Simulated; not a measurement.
F3Lu, triplet, geometry from GFN2-xTB (such geometries of metal compounds can be far from the true shape) (an excited state: with Lu(III)'s filled 4f shell, the ground state is a closed-shell singlet) (core potentials on Lu).

The input:
Input:
```yaml
crystal:
  periodic: [false, false, false]
  atoms:
    - {symbol: Lu, position_ang: [-0.00000000, -0.00000000, 0.00000000]}
    - {symbol: F, position_ang: [-1.64771969, -1.00501643, 0.04818735]}
    - {symbol: F, position_ang: [0.01290577, 1.79971734, -0.69872109]}
    - {symbol: F, position_ang: [1.63481392, -0.79470091, 0.65053373]}
basis:
  gaussian:
    orbitals: def2-SVP
hamiltonian:
  xc: pbe0
magnetization: {spin_polarized: true, initial_magnetization: 2}
```

What is the computed <S^2> (unnamed code with PBE0/def2-SVP)?

2.009

Estimate the total energy that PBE0/def2-SVP returns for this input.

-1535.1406 Eh

Predict the number of basis functions from PBE0/def2-SVP.

123

Roughly what does it cost on one core?

around 30 core-seconds (rough).
